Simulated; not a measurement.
Input: A basis named .json is the Basis Set Exchange file of that set.

Input:
```yaml
crystal:
  periodic: [false, false, false]
  atoms:
    - {symbol: Zr, position_ang: [-0.04827567, -0.00636886, 0.02062075]}
    - {symbol: H, position_ang: [1.30674058, -0.37105990, 1.13653967]}
    - {symbol: H, position_ang: [0.31890802, 1.65277099, -0.55102136]}
    - {symbol: H, position_ang: [0.30537809, -1.02695673, -1.41034851]}
basis:
  gaussian:
    orbitals: def2-QZVPP.json
hamiltonian:
  xc: pbe
total_charge: 1
magnetization: {spin_polarized: false}
correlation: {method: rpa, electrons: outside_noble_gas}
```

Q: What final total energy does it print?

A: -48.17194 Eh (RPA@PBE/def2-QZVPP). The basis has 171 functions.
